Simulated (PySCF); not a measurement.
**[closo-1-AlB9 (Me on Al)]2-: computed shieldings and shifts**

[closo-1-AlB9 (Me on Al)]2-, [CH12AlB9]2-.

Geometry:
```
atom   x (Å)   y (Å)   z (Å)
  B1   0.219  -0.091  -1.312
  B2  -0.228   0.214   1.293
  B3   1.306   0.135   0.206
  B4   1.112  -1.478  -0.581
  B5  -0.707  -1.579  -0.880
  B6   0.802  -1.266   1.227
 Al7  -0.060   1.661  -0.207
  B8  -1.016  -1.367   0.927
  B9   0.086  -2.515   0.309
 B10  -1.315  -0.011  -0.226
 H11   0.405   0.098  -2.510
 H12  -0.440   0.676   2.409
 H13   2.459   0.524   0.357
 H14   2.066  -1.935  -1.195
 H15  -1.358  -2.123  -1.760
 H16   1.484  -1.531   2.207
 C17  -0.150   3.642  -0.446
 H18   0.844   4.110  -0.339
 H19  -0.816   4.105   0.303
 H20  -0.536   3.911  -1.444
 H21  -1.942  -1.721   1.643
 H22   0.132  -3.723   0.455
 H23  -2.490   0.252  -0.457
```

Total charge -2.

GIAO calculations in PySCF 2.14 on the PBE0-D3(BJ)/def2-SVP structure: isolated species, non-relativistic, equivalent atoms averaged; basis pcSseg-1 (pcSseg-2 on Al).

**Question.** Give the isotropic shieldings (ppm) with B3LYP, PBE, PBE0.

**Answer.** 
```tsv
atoms	environment	B3LYP	PBE	PBE0
Al7	aluminium bonded to C, 4 B	377.3	373.4	389.8
C17	carbon bonded to Al, 3 H	201.1	201.4	206.1
B9	boron bonded to 4 B, H	130.5	131.3	134.1
B4/B5/B6/B8	boron bonded to 5 B, H	140.0	141.3	144.6
B1/B2/B3/B10	boron bonded to Al, 4 B, H	148.0	149.0	152.6
H22	hydrogen on a boron bonded to 4 B	29.91	29.64	29.67
H18/H19/H20	hydrogen on a carbon bonded to Al	31.66	31.40	31.58
H14/H15/H16/H21	hydrogen on a boron bonded to 5 B	31.72	31.47	31.57
H11/H12/H13/H23	hydrogen on a boron bonded to Al, 4 B	31.99	31.64	31.84
HOMO–LUMO gap (eV)	–	3.44	2.41	3.90
```

**Question.** And the chemical shifts, against references computed in the same way?

**Answer.** 
```json
{"atoms": "Al7", "nucleus, reference": "$^{27}$Al, [Al(H2O)6]3+", "B3LYP": "193.8", "PBE": "187.4", "PBE0": "186.4"}
{"atoms": "C17", "nucleus, reference": "$^{13}$C, TMS", "B3LYP": "-21.9", "PBE": "-21.4", "PBE0": "-21.7"}
{"atoms": "B9", "nucleus, reference": "$^{11}$B, BF3·OEt2", "B3LYP": "-32.6", "PBE": "-36.5", "PBE0": "-33.4"}
{"atoms": "B4/B5/B6/B8", "nucleus, reference": "$^{11}$B, BF3·OEt2", "B3LYP": "-42.1", "PBE": "-46.5", "PBE0": "-43.9"}
{"atoms": "B1/B2/B3/B10", "nucleus, reference": "$^{11}$B, BF3·OEt2", "B3LYP": "-50.2", "PBE": "-54.2", "PBE0": "-51.8"}
{"atoms": "H22", "nucleus, reference": "$^{1}$H, TMS", "B3LYP": "1.47", "PBE": "1.55", "PBE0": "1.60"}
{"atoms": "H18/H19/H20", "nucleus, reference": "$^{1}$H, TMS", "B3LYP": "-0.28", "PBE": "-0.21", "PBE0": "-0.32"}
{"atoms": "H14/H15/H16/H21", "nucleus, reference": "$^{1}$H, TMS", "B3LYP": "-0.34", "PBE": "-0.27", "PBE0": "-0.31"}
{"atoms": "H11/H12/H13/H23", "nucleus, reference": "$^{1}$H, TMS", "B3LYP": "-0.60", "PBE": "-0.44", "PBE0": "-0.58"}
```

**Question.** Which part of the shielding of Al7 depends on the functional?

**Answer.** Diamagnetic: B3LYP 804, PBE 803, PBE0 803 ppm; paramagnetic: B3LYP -426, PBE -430, PBE0 -413 ppm. The diamagnetic part, set mainly by inner electrons, hardly moves; the paramagnetic part goes with low-lying magnetically allowed excitations and carries the spread.

The ion is multiply charged and has no counter-ions or solvent here.

Wall time of the runs with 23 atoms in the input: B3LYP/pcSseg-1 Al:pcSseg-2 NMR shielding, 75 s; PBE0/pcSseg-1 Al:pcSseg-2 NMR shielding, 1.7 min; PBE/pcSseg-1 Al:pcSseg-2 NMR shielding, 1.9 min. They ran on one thread of Arm Neoverse V1. This isn't a like-for-like benchmark. The hosts were shared with other jobs.
